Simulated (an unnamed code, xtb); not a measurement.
Relative energy of two conformers of B2BrFH2Si

Structure X is `FB=[BH-][SiH+]Br`, a singlet and structure Y is `FB=[BH-][SiH+]Br`, a singlet. Both are isolated molecules in the gas phase, relaxed with B3LYP-D3(BJ)/def2-SVP.

X (Å):

```xyz
7

B    -0.1307    0.5491   -0.9094
B     0.9912    0.4479   -1.9727
Br   -0.6257   -1.5954    2.0198
F     1.9682    0.2482   -2.7736
Si    0.3761   -0.8805    0.1651
H    -1.0584    1.2923   -0.7718
H     1.5494   -1.7648   -0.0723
```

Y (Å):

```yaml
atoms:
  - { symbol: B, position_ang: [-1.4873, 1.7940, 2.4582] }
  - { symbol: B, position_ang: [-2.1178, 0.5499, 1.7843] }
  - { symbol: Br, position_ang: [1.4446, 0.3959, 1.2200] }
  - { symbol: F, position_ang: [-0.8726, 2.7826, 2.9787] }
  - { symbol: Si, position_ang: [-0.6660, -0.3436, 1.0487] }
  - { symbol: H, position_ang: [-3.2485, 0.1607, 1.6968] }
  - { symbol: H, position_ang: [-0.6039, -1.6097, 0.2700] }
```

Energies in hartree; the thermal terms are from B3LYP-D3(BJ)/def2-SVP harmonic frequencies (ideal gas, rigid rotor, one conformer each, 298.15 K, 1 atm) and include the zero-point energy:

```
                               X            Y
E, CCSD(T)/def2-SVP  −3011.524270  −3011.523825
    E, MP2/def2-SVP  −3011.472899  −3011.472337
  E, MP2/def2-TZVPP  −3012.234502  −3012.232958
  zero-point energy      0.027969      0.027921
       H(298 K) − E      0.035664      0.035558
       G(298 K) − E     −0.004672     −0.004663
```

Q: Correct the CCSD(T) difference for the basis set by the MP2 change, then work out ΔE, ΔE₀, ΔH and ΔG for X → Y in kJ/mol (1 Eh = 2625.50 kJ/mol) and the equilibrium ratio [Y]/[X].

A: 1. Differences Y − X: CCSD(T) +0.000445, MP2 in the small set +0.000562, MP2 in the large set +0.001544 Eh.
2. ΔE = +0.000445 + (+0.001544 − (+0.000562)) = +0.001427 Eh = +3.75 kJ/mol.
3. ΔE₀ = ΔE + ΔZPE = +0.001427 + (−0.000048) Eh = +3.62 kJ/mol.
4. ΔH = ΔE + (−0.000106) Eh = +3.47 kJ/mol.
5. ΔG = ΔE + (+0.000009) Eh = +3.77 kJ/mol, so ΔS = (ΔH − ΔG)/T = −1.0 J/(mol K).
6. kT = 0.9442 mEh, so K = [Y]/[X] = exp(−ΔG/kT) = exp(−1.52) ≈ 0.22.

The two are too close for this level to say which is favoured. An error of 4 kJ/mol in ΔG would change K by a factor of 5. Mirror images and further conformers aren't counted.

Other levels gave ΔE = 0.0 (B3LYP-D3(BJ)/def2-SVP); +0.9 (HF/def2-SVP); +1.5 (MP2/def2-SVP); +1.2 (CCSD(T)/def2-SVP) kJ/mol. The correlated steps freeze 17 core orbitals; the filled d shell of Br is correlated, in a basis made for valence electrons. Programs: unnamed code.

The unnamed code was a development build.
